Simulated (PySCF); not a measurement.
`F[C@@H]1CC[NH2+][C@H](C2CC2)C1` (charge +1). The geometry is computed with GFN2-xTB (gas phase).

```
atom  x, y, z in Å
F1     1.2926    1.8941   -0.1553
C2     1.8073    0.8552    0.6127
C3     2.5848   -0.0779   -0.3178
C4     1.6347   -1.0569   -1.0162
N5     0.2936   -0.4316   -1.0993
C6    -0.3811   -0.3545    0.2460
C7    -1.5742    0.5598    0.1238
C8    -2.8127    0.0552   -0.5648
C9    -2.8146    0.2600    0.9157
C10    0.6428    0.1362    1.2858
H11    2.4674    1.3243    1.3469
H12    3.3309   -0.6256    0.2541
H13    3.1130    0.5364   -1.0488
H14    1.9952   -1.2961   -2.0174
H15    1.5389   -1.9875   -0.4535
H16    0.4021    0.5358   -1.4413
H17   -0.3201   -0.9261   -1.7536
H18   -0.7141   -1.3661    0.4970
H19   -1.3144    1.6028   -0.0095
H20   -3.3709    0.7421   -1.1799
H21   -2.8237   -0.9605   -0.9325
H22   -2.8156   -0.6095    1.5543
H23   -3.3657    1.0926    1.3206
H24    1.0493   -0.6919    1.8644
H25    0.1435    0.8139    1.9781
```

(1) Where is the centre of mass (commonest isotopes), and what is the radius of gyration?

(2) What is the longest distance between nuclei?

(3) Work out the bond lengths F1–C2, C6–C7, C6–H18, C8–C9, C8–H21 in Å.

(4) What is the repulsion energy of the bare nuclei, Σ ZA·ZB/RAB?

(5) How far are the heavy atoms from their best plane (unweighted least squares)?

(6) What are the angles C2–C3–H13, C3–C4–N5, C4–N5–C6, N5–C6–C10, N5–C6–H18, C8–C7–H19, C8–C9–H22, C2–C10–H24?

(7) How far apart are these pairs, which share no bond: C4···C6, C4···H20, N5···C8, C8···H11, H13···H24, H15···H21, H19···H22?

(8) Give the dihedral angles N5–C6–C7–C8, H15–C4–N5–H17, H18–C6–C10–C2, C10–C2–C3–C4, F1–C2–C10–C6.

(9) Write the matrix of distances between heavy atoms (Å, lower triangle).

Answers

(1) Mass 144.119 u; centre at (0.118, 0.226, -0.020) Å; Rg = √(Σ m r²/M) = 2.190 Å. As Ia + Ib + Ic = 2 Σ m r², the three principal moments sum to 1383.0 u·Å².

(2) H12···H23 and H12···H20, 6.995 Å down to 6.989 Å.

(3) For F1–C2 the difference vector is (0.5147, -1.0389, 0.7680) Å, of length 1.3907 Å. F1–C2 1.391; C6–C7 1.508; C6–H18 1.094; C8–C9 1.495; C8–H21 1.080 Å.

(4) 598.46 Eh over 300 pairs, with full nuclear charges and distances in bohr; the largest single term is 20.55 Eh (F1 with C2).

(5) 0.586 Å rms; F1 1.19, C2 0.11, C3 0.10, C4 0.19, N5 0.38, C6 0.51, C7 0.27, C8 0.52, C9 0.43, C10 1.01 Å (magnitudes).

(6) From the scalar product of the two bond vectors; for C2–C3–H13 it is -0.5177 Å² over 1.5300 × 1.0912 Å², cos θ = -0.3101. C2–C3–H13 108.1°; C3–C4–N5 108.5°; C4–N5–C6 112.1°; N5–C6–C10 108.8°; N5–C6–H18 107.1°; C8–C7–H19 117.7°; C8–C9–H22 118.4°; C2–C10–H24 107.9°.

(7) C4···C6 2.480 Å (2 bonds apart); C4···H20 5.322 Å (5 bonds apart); N5···C8 3.189 Å (3 bonds apart); C8···H11 5.757 Å (5 bonds apart); H13···H24 3.775 Å (4 bonds apart); H15···H21 4.507 Å (6 bonds apart); H19···H22 3.097 Å (3 bonds apart).

(8) N5–C6–C7–C8 75° (synclinal); H15–C4–N5–H17 -73° (synclinal); H18–C6–C10–C2 137° (anticlinal); C10–C2–C3–C4 36° (synclinal); F1–C2–C10–C6 56° (synclinal). Dihedral signs follow IUPAC: positive where, seen along the central bond, the front bond turns clockwise onto the rear one.

(9) 
```
F1    0.000
C2    1.391  0.000
C3    2.363  1.530  0.000
C4    3.093  2.518  1.533  0.000
N5    2.701  2.623  2.447  1.482  0.000
C6    2.832  2.527  3.032  2.480  1.507  0.000
C7    3.174  3.429  4.231  3.770  2.443  1.508  0.000
C8    4.517  4.834  5.405  4.607  3.189  2.596  1.504  0.000
C9    4.548  4.670  5.549  5.026  3.768  2.598  1.502  1.495  0.000
C10   2.364  1.525  2.528  2.776  2.476  1.540  2.539  3.921  3.479  0.000
```

No GFN2-xTB frequencies stand behind this structure, so it isn't proved a minimum.

One conformer stands for the species.

Cost: the PBE0/pcSseg-1 NMR shielding run behind this (25 atoms in its input) took 49 s on one thread (processor not recorded).
